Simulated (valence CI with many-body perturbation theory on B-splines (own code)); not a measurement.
**Md³⁵⁺: calculated level list**

Method: valence CI with perturbative core correlation (CI+MBPT): six valence electrons over a frozen Dirac-Fock core [Kr] 4d10 4f14, radial functions for each j: 9 s, 9 p, 8 d, 6 f, 3 g, 1 h, with the one-electron correlation potential Σ1, the two-electron term Σ2, the three-electron term Σ3, Breit, model QED; selected CI, second order for the rest, scaled by the run's own slope (own B-spline code, finite nucleus).

No measured spectrum was set against this ion. As an estimate, large intervals hold to a few tenths of a per cent, small ones and those within an open d or f shell to about a per cent. Among the levels kept, up to 330 cm⁻¹ of a level comes from second order outside the variational space, and about a tenth of that is noise between levels of different J, which matters for small intervals. The list stops below the first excitations out of the core.

Levels 1 to 14 of 14, with energies above the lowest level, (5s^2 5p1/2^2 5p3/2^2) J=2. "Leading %" is the weight of the configuration and term that name the level; weights of strongly mixed levels are sums over their largest components and can fall short. In the jj column 3d3/2^4 stands for four electrons in 3d with j = 3/2. Lifetimes count E1, E2, E3, M1 and M2 decay at the calculated energies, and are blank where another channel may lead or the interval is too uncertain; long ones can be off by a factor of two.

```tsv
No.	Configuration	Term	J	E (eV)	Leading %	Lifetime	Leading jj	Second component
1	5s2 5p4	3P	2	0.00	68		5s^2 5p1/2^2 5p3/2^2 (99 %)	32 % 5s2 5p4 1D
2	5s2 5p4	1S	0	6.49	64	214 ms	5s^2 5p1/2^2 5p3/2^2 (99 %)	35 % 5s2 5p4 3P
3	5s2 5p4	3P	1	127.94	99	42.4 ns	5s^2 5p1/2 5p3/2^3 (99 %)	
4	5s2 5p4	1D	2	131.04	68	69.1 ns	5s^2 5p1/2 5p3/2^3 (99 %)	32 % 5s2 5p4 3P
5	5s2 5p3 5d	3D°	2	131.42	32	51.5 ps	5s^2 5p1/2^2 5p3/2 5d3/2 (99 %)	20 % 5s2 5p3 5d 3F°
6	5s2 5p3 5d	3P°	0	133.36	62	97.2 μs	5s^2 5p1/2^2 5p3/2 5d3/2 (99 %)	26 % 5s2 5p3 5d 5D°
7	5s2 5p3 5d	3D°	1	133.95	32	20.7 ps	5s^2 5p1/2^2 5p3/2 5d3/2 (98 %)	28 % 5s2 5p3 5d 3P°
8	5s2 5p3 5d	3F°	3	134.28	28	489 ps	5s^2 5p1/2^2 5p3/2 5d3/2 (97 %)	20 % 5s2 5p3 5d 3G°
9	5s2 5p3 5d	3F°	4	155.25	50	15.5 μs	5s^2 5p1/2^2 5p3/2 5d5/2 (99 %)	25 % 5s2 5p3 5d 5D°
10	5s2 5p3 5d	3D°	2	157.97	33	4.22 ps	5s^2 5p1/2^2 5p3/2 5d5/2 (97 %)	22 % 5s2 5p3 5d 3P°
11	5s2 5p3 5d	3D°	3	165.51	43	1.27 ps	5s^2 5p1/2^2 5p3/2 5d5/2 (96 %)	18 % 5s2 5p3 5d 1F°
12	5s2 5p3 5d	3D°	1	168.12	35	2.11 ps	5s^2 5p1/2^2 5p3/2 5d5/2 (98 %)	29 % 5s2 5p3 5d 3P°
13	5s 5p5	3P°	2	217.07	93	1.40 ps	5s 5p1/2^2 5p3/2^3 (93 %)	
14	5s 5p5	1P°	1	225.94	55	725 fs	5s 5p1/2^2 5p3/2^3 (90 %)	36 % 5s 5p5 3P°
```

The ionisation energy to 5s2 5p3 2P°_3/2 of the next ion comes out as 1243.2 eV (NIST: 1250 ± 60 eV (theoretical)). All 14 levels together are meant to be complete up to 250.19 eV.

Cost: the run behind this took 7.5 min of wall time on one thread of Intel Xeon at 2.3 GHz. The host was shared, so the time is rough.
